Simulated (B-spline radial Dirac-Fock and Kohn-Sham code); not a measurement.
## Np⁴⁸⁺: scattering cross sections and density moments

System: the Np⁴⁸⁺ ion, configuration [Kr] 4d9.

Level of theory: configuration-average Dirac-Fock orbitals; a B-spline atomic structure program.

* Sum of ⟨r⟩: 8.221 bohr
* Sum of ⟨r²⟩: 2.291 bohr²
* Sum of ⟨1/r⟩: 717.89 per bohr
* Langevin diamagnetic susceptibility: -1.81 × 10⁻⁶ cm³/mol
* Lamb shielding (α²/3)Σ⟨1/r⟩: 12740 ppm

Coherent scattering is the Thomson cross section weighted by f₀², without anomalous dispersion; incoherent scattering is Klein-Nishina weighted by S. The Lamb formula is the non-relativistic shielding expression. Electron correlation is left out. A dash stands where the photon energy is too low for the approximation behind that column; near and below the binding energies the other columns are rough too.

| hν (keV) | coherent (b) | incoherent (b) | incoherent per electron (b) |
| --- | --- | --- | --- |
| 2 | 1334 | – | – |
| 5 | 1269 | – | – |
| 10 | 1079 | – | – |
| 20 | 680.3 | 6.029 | 0.134 |
| 30 | 445.7 | 8.978 | 0.200 |
| 50 | 237.5 | 12.57 | 0.279 |
| 100 | 83.45 | 15.52 | 0.345 |
| 200 | 26.00 | 15.47 | 0.344 |

Values without a named source are computed, but for edge energies of neutral atoms, which are taken from tables.
